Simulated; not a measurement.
Lr LXI, configuration [Kr] 4d7.

Calculated with a radial shooting solver on a logarithmic mesh with Libxc functionals: scalar-relativistic Kohn-Sham, PBE, spin-unpolarised, spherical densities, point nucleus.

Energy parts (hartree):
| part | energy |
|---|---|
| total | -34711.6763 |
| kinetic | 44181.9118 |
| electron-nucleus | -84904.4077 |
| Hartree | 6450.7150 |
| exchange-correlation | -439.8955 |

Orbitals (lengths in bohr, moments of r in powers of bohr; r(90%) holds 90 % of the orbital's charge):
| orbital | occ. | eigenvalue (hartree) | r(90%) |
|---|---|---|---|
| 1s | 2 | -5796.810 | 0.0214 |
| 2s | 2 | -1234.134 | 0.0751 |
| 2p | 6 | -999.9186 | 0.0760 |
| 3s | 2 | -411.2796 | 0.181 |
| 3p | 6 | -347.4175 | 0.194 |
| 3d | 10 | -303.3749 | 0.182 |
| 4s | 2 | -187.4770 | 0.353 |
| 4p | 6 | -164.5923 | 0.381 |
| 4d | 7 | -147.1498 | 0.388 |
| 4f | 0 | -132.6991 | 0.359 |
| 5s | 0 | -106.2154 | 0.597 |
| 5p | 0 | -96.02009 | 0.640 |

The highest occupied level is 4d at -4004.2 eV. For comparison, the ionisation energy in NIST's Atomic Spectra Database is 3996 eV (theoretical). In exact Kohn-Sham theory the highest level is minus the ionisation energy, but local and semilocal functionals leave it too shallow, through self-interaction and a potential that decays too fast; potentials with the right tail come closer.

Beside tabulated values, note that spin-unpolarised runs miss the spin-polarisation part of the exchange energy of open shells, and scalar-relativistic runs lack spin-orbit coupling.

The run behind this took 0.13 s of wall time on one thread (processor not recorded).
